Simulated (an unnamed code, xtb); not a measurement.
One start relaxed at several levels (xtb for GFN2-xTB, else the unnamed code in def2-TZVP; the unnamed code runs restricted): AlBF6, start arrangement: two intended bridges, planar ring.

```xyz
8

Al    -0.3982    -0.8442    -0.8886
B      0.4268     0.9048     0.9523
F     -2.1371    -1.1617    -1.0985
F      0.7905    -1.6928    -1.9060
F     -0.5149     1.5770     1.7583
F      1.8042     1.1562     1.1186
F     -0.0587     1.0480    -0.9022
F      0.0873    -0.9873     0.9660
```
Charge 0, spin multiplicity 1.

The start has about C2v symmetry, which a relaxation tends to keep; saddle points are then followed down their imaginary modes, and whether a run stops on one can hang on numerical noise. Bonds are judged by distance (1.2 times the sum of covalent radii, 1.32 for bridging hydrogen, 1.5 where pieces are held stiffly; atoms across a flat four-ring of two O, N, S or halogen bridges, and doubly bridged s-block atoms, are not joined).

```json
[
 {"level": "GFN2-xTB", "first stationary point": "first-order saddle, 25i cm⁻¹", "lowering from it (kcal/mol)": "2.2", "final structure": "three-dimensional, 7 bonds (1 Al with 4 neighbours, 1 B with 3 neighbours, 5 F with 1 neighbour, 1 F with 2 neighbours)", "point group": "Cs", "Al–F bonds (Å)": "1.637 to 1.942", "B–F bonds (Å)": "1.288 to 1.326", "lowest mode (cm⁻¹)": "3", "rough cost (core-s, shared machine)": "-"},
 {"level": "PBE0-D3(BJ)", "first stationary point": "minimum", "lowering from it (kcal/mol)": "0.0", "final structure": "…", "point group": "…", "Al–F bonds (Å)": "…", "B–F bonds (Å)": "…", "lowest mode (cm⁻¹)": "60", "rough cost (core-s, shared machine)": "300"}
]
```

Question: Estimate the withheld PBE0-D3(BJ) entries.

Answer: 
- PBE0-D3(BJ), final structure: three-dimensional, 8 bonds (1 Al with 4 neighbours, 1 B with 4 neighbours, 4 F with 1 neighbour, 2 F with 2 neighbours)
- PBE0-D3(BJ), point group: C2v
- PBE0-D3(BJ), Al–F bonds (Å): 1.626 to 1.800
- PBE0-D3(BJ), B–F bonds (Å): 1.318 to 1.539
